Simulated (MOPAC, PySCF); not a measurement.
[Ti(OCH3)4], neutral singlet in the gas phase. 

Z-matrix (Å, degrees):
```
Ti
O 1 1.8024
C 2 1.3991 1 143.57
H 3 1.1146 2 110.63 1 124.93
H 3 1.1149 4 107.57 2 -121.16
H 3 1.1156 4 107.92 5 -116.33
O 1 1.8024 2 110.34 3 121.30
C 7 1.3995 1 143.01 2 122.05
H 8 1.1145 7 110.61 1 125.69
H 8 1.1149 9 107.56 7 -121.15
H 8 1.1156 9 107.94 10 -116.33
O 1 1.8025 2 109.21 3 -118.79
C 12 1.3992 1 143.42 2 -2.59
H 13 1.1146 12 110.62 1 -124.56
H 13 1.1149 14 107.56 12 121.13
H 13 1.1156 14 107.93 15 116.33
O 1 1.8038 2 109.09 3 2.00
C 17 1.4001 1 141.70 2 115.46
H 18 1.1146 17 110.67 1 -121.49
H 18 1.1149 19 107.57 17 121.11
H 18 1.1157 19 107.94 20 116.34
```
Charge 0, spin multiplicity 1.

All levels are single points at this geometry (BP86-D3(BJ)/def2-SVP); Pople sets use spherical d functions. Orbital energies aren't observables, and empty levels follow the basis.

```tsv
level	HOMO (eV)	LUMO (eV)	gap (eV)	dipole (D)	vertical IE, Delta-SCF (eV)
TPSSh-D3(BJ)/def2-TZVP in PySCF	-6.84	-1.31	5.54	0.07	–
B3LYP/6-31G* (LANL2DZ on Ti) in PySCF	-7.22	-0.98	6.24	0.08	9.02
PBE/6-31G* (LANL2DZ on Ti) in PySCF	-5.91	-1.56	4.35	0.08	–
HF/3-21G in PySCF	-11.13	2.56	13.68	0.10	–
PM6 in MOPAC	-10.41	-0.89	9.52	0.12	–
PM7 in MOPAC	-9.85	0.82	10.67	0.10	–
```
